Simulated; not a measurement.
Consider the ligand exchange at a B–S bond: `OB(O)SC(F)(F)F` + `O[SiH3]` → `OB(O)O[SiH3]` + `FC(F)(F)S`.

Computed with an electronic-structure code on PBE0-D4/def2-TZVP structures; ΔE is electronic, products minus reactants. CCSD(T)/CBS adds triple-zeta CCSD(T) − MP2 to the extrapolated MP2 energy (def2 sets, frozen cores). Functionals use def2-TZVPP. B3LYP here is the variant with VWN-RPA as its local correlation; programs differ in this. Each species was taken in one conformer, which may not be the lowest.

| level | ΔE (kcal/mol) | difference from CCSD(T)/CBS |
| --- | --- | --- |
| PBE-D4 | -13.7 | 3.0 |
| r2SCAN-D4 | -15.7 | 1.0 |
| PBE0-D4 | -15.4 | 1.3 |
| ωB97X-V | -16.5 | 0.2 |
| PBE | -14.2 | 2.5 |
| r2SCAN | -15.9 | 0.8 |
| PBE0 | -15.8 | 0.9 |
| B3LYP | -17.9 | -1.2 |
| MP2/def2-TZVPP | -16.2 | 0.5 |
| SCS-MP2/def2-TZVPP | -17.5 | -0.8 |
| CCSD/def2-TZVPP | -18.4 | -1.7 |
| CCSD(T)/def2-TZVPP | -17.2 | -0.5 |
| MP2/def2-QZVPP | -16.0 | 0.7 |
| SCS-MP2/def2-QZVPP | -17.3 | -0.6 |
| HF/CBS(def2) | -23.2 | -6.5 |
| CCSD/CBS(def2) | -17.9 | -1.2 |
| CCSD(T)/CBS | -16.7 | 0 |

Largest T1 diagnostic among the species: 0.013.

The D4 term adds +0.9 kcal/mol with B3LYP and +0.5 kcal/mol with PBE0; it sums over pairs of atoms, weighted by their polarisabilities, and B3LYP, whose exchange is more repulsive, gets the larger term. In def2-TZVPP, CCSD(T) changes the Hartree–Fock value by +5.6 kcal/mol (the triples alone add +1.2 kcal/mol) and MP2 changes it by +6.7 kcal/mol.

CCSD(T)/CBS has its own doubt, a few kJ/mol and more with outer-core shells, so smaller differences from it don't rank the levels.

Wall-clock times of runs on species here (6 to 10 atoms): PBE-D4/def2-TZVPP single point (4 runs), 1.1 to 7 s each on 2 to 4 threads, plus one NVIDIA H100 GPU for one of the runs; PBE0-D4/def2-TZVP vibrational analysis (3 runs), 22 s to 1.9 min each on 2 to 4 threads. They ran on AMD EPYC 7R13 or Arm Neoverse V1 (where recorded). Some hosts and some GPUs were shared, and the program was a development build.
